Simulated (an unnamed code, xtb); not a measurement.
**Isomers of C3H5Au in order of energy**

5 gas-phase structures of C3H5Au, found in a search over its isomers (lower ones may exist). Each was relaxed with GFN2-xTB; where two conformers were screened, the lower at r2SCAN-D4/def2-SVP is listed:

A. `[Au][CH]1CC1`, a singlet
B. `C/C=[CH]\[Au]`, a singlet
C. `C/C=[CH]/[Au]`, a singlet
D. `C=[C](C)[Au]`, a singlet
E. `C=C[CH2][Au]`, a singlet

Problem. Which do you expect lowest at r2SCAN-D4/def2-SVP, and how would the others follow?

Solution. Calculated order at r2SCAN-D4/def2-SVP: E (0.0), D (1.4), C (3.8), B (6.5), A (30.3) kJ/mol. Less than 1 kcal/mol parts E and D; D and C; C and B, so the order within those pairs means little.

Energies above the lowest of each column, in kJ/mol; the last columns are at B3LYP-D3(BJ)/def2-SVP geometries and were run for some of them only (a dash: not run or not comparable):

| structure | GFN2-xTB | r2SCAN-D4/def2-SVP | B3LYP-D3(BJ)/def2-SVP | CCSD(T)/def2-TZVP |
| --- | --- | --- | --- | --- |
| E | 4.2 | 0.0 | 0.0 | 3.3 |
| D | 7.1 | 1.4 | 4.9 | 0.0 |
| C | 5.2 | 3.8 | 7.9 | 5.5 |
| B | 7.3 | 6.5 | 3.6 | 2.7 |
| A | 0.0 | 30.3 | – | – |

CCSD(T)/def2-TZVP puts D lowest of those it was run on, with B and E within 1 kcal/mol; GFN2-xTB picks A. CCSD(T)/def2-TZVP orders those it was run on as D (0.0), B (2.7), E (3.3), C (5.5) kJ/mol. Less than 1 kcal/mol parts D and B; B and E; E and C, so the order within those pairs means little. Some further structures that were screened fall inside this span and aren't listed. Flexible structures stand in one conformer each, not always the lowest. Frequencies (B3LYP-D3(BJ)/def2-SVP) were run for B, C, D, E alone. Large T1 diagnostics make some coupled-cluster values less sure. Atoms past krypton carry core potentials in the def2 sets, without spin–orbit terms.

Over these structures GFN2-xTB departs from r2SCAN-D4/def2-SVP by 10.6 kJ/mol on average once a common shift is removed. The r2SCAN-D4/def2-SVP energy: about 4.2 s on a shared host (unnamed code).

Hardware for the timed runs behind this: 2 threads of AMD EPYC (Zen 3). The machines were shared with other jobs. The unnamed code was a development build.
